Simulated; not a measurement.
Reactions of CH3FS2W (`[CH3][W]([F])(=[S])=[S]`).

Program: an electronic-structure code. Geometries: PBE0-D4/def2-TZVP. ΔE: electronic, gas phase. CCSD(T)/CBS is the MP2 limit (def2-TZVPP, def2-QZVPP) plus CCSD(T) − MP2 in def2-TZVPP, frozen cores. This one scheme is used for every species. def2 core potentials past Kr. For Se, W outer-core shells are correlated without core-valence functions, which leaves a few kJ/mol of doubt a bond. Scalar relativity is left out up to krypton. One conformer a species, not always the lowest.

```json
{"reaction": "`[CH3][W]([F])(=[S])=[S]` + H₂O → `[CH3][W]([OH])(=[S])=[S]` + H–F", "MP2/CBS(def2) (eV)": "0.12", "CCSD(T)/CBS(def2) (eV)": "0.15"}
{"reaction": "`[CH3][W]([F])(=[S])=[S]` + H–F → `[F][W]([F])(=[S])=[S]` + CH₄", "MP2/CBS(def2) (eV)": "-1.10", "CCSD(T)/CBS(def2) (eV)": "-1.15"}
{"reaction": "`[CH3][W]([F])(=[S])=[S]` + NH₃ → `[CH3][W]([NH2])(=[S])=[S]` + H–F", "MP2/CBS(def2) (eV)": "0.21", "CCSD(T)/CBS(def2) (eV)": "0.29"}
{"reaction": "`[CH3][W]([F])(=[S])=[S]` + `CNC` → `C[N](C)[W]([CH3])(=[S])=[S]` + H–F", "MP2/CBS(def2) (eV)": "-0.21", "CCSD(T)/CBS(def2) (eV)": "-0.01"}
{"reaction": "`[CH3][W]([F])(=[S])=[S]` + `CO[SiH2]F` → `C[O][W]([F])(=[S])=[S]` + `C[SiH2]F`", "MP2/CBS(def2) (eV)": "-0.10", "CCSD(T)/CBS(def2) (eV)": "-0.09"}
{"reaction": "`[CH3][W]([F])(=[S])=[S]` + CH₃OH → `C[O][W]([F])(=[S])=[S]` + CH₄", "MP2/CBS(def2) (eV)": "-1.30", "CCSD(T)/CBS(def2) (eV)": "-1.26"}
{"reaction": "`[CH3][W]([F])(=[S])=[S]` + `CC1=C(O)C1` → `[CH3][W]([OH])(=[S])=[S]` + `CC1=C(F)C1`", "MP2/CBS(def2) (eV)": "0.44", "CCSD(T)/CBS(def2) (eV)": "0.42"}
{"reaction": "`[CH3][W]([F])(=[S])=[S]` + `[OH][Al]([F])[SeH]` → `[F][W]([F])(=[S])=[S]` + `[CH3][Al]([OH])[SeH]`", "MP2/CBS(def2) (eV)": "0.78", "CCSD(T)/CBS(def2) (eV)": "0.72"}
{"reaction": "`[CH3][W]([F])(=[S])=[S]` + HCl → `[CH3][W](=[S])(=[S])[Cl]` + H–F", "MP2/CBS(def2) (eV)": "-0.41", "CCSD(T)/CBS(def2) (eV)": "-0.15"}
{"reaction": "`[CH3][W]([F])(=[S])=[S]` + HCl → `[F][W](=[S])(=[S])[Cl]` + CH₄", "MP2/CBS(def2) (eV)": "-1.51", "CCSD(T)/CBS(def2) (eV)": "-1.32"}
```

Largest T1 diagnostic: 0.022, for `[CH3][W]([F])(=[S])=[S]`.

Wall times of runs on species here (2 to 16 atoms): PBE0-D4/def2-TZVPP single point (21 runs), 0.15 to 5.5 s each on 2 to 8 threads, plus one NVIDIA H100 GPU for one of the runs; MP2/def2-QZVPP single point (15 runs), 7.5 to 29 s each on 2 to 8 threads, plus one NVIDIA H100 GPU for one of the runs; PBE0-D4/def2-TZVP relaxation (21 runs), 0.65 to 74 s each on 2 to 8 threads, plus one NVIDIA H100 GPU for one of the runs; PBE0-D4/def2-TZVP vibrational analysis (20 runs), 0.8 s to 3.3 min each on 2 to 8 threads, plus one NVIDIA H100 GPU for one of the runs. They ran on various AMD EPYC and Arm Neoverse processors (where recorded). Some hosts and some GPUs were shared, and the program was a development build.
